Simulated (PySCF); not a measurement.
Caution: the highest occupied level lies above zero, which is common for anions at this level because of self-interaction error.

## C2H4BO (charge -1, multiplicity 1)

Method: B3LYP-D3(BJ)/def2-TZVPD (PySCF 2.14.0). In this run the bonds changed from the drawn structure C[B-]C=O: the formyl hydrogen moved to boron, giving C[BH-]=C=O.

The HOMO is 1.25 eV. The total energy comes out as -178.7840 Ha and the cost is around 30 core-seconds (rough).

```xyz
8

C     -1.0260    -0.1190     0.4106
B      0.5027    -0.3432    -0.0635
C      1.5401     0.5944     0.2112
O      2.4190     1.3782     0.4384
H     -1.7330    -0.0884    -0.4317
H     -1.3863    -0.9166     1.0771
H     -1.1544     0.8229     0.9571
H      0.8379    -1.3283    -0.6800
```
Charge -1, spin multiplicity 1.
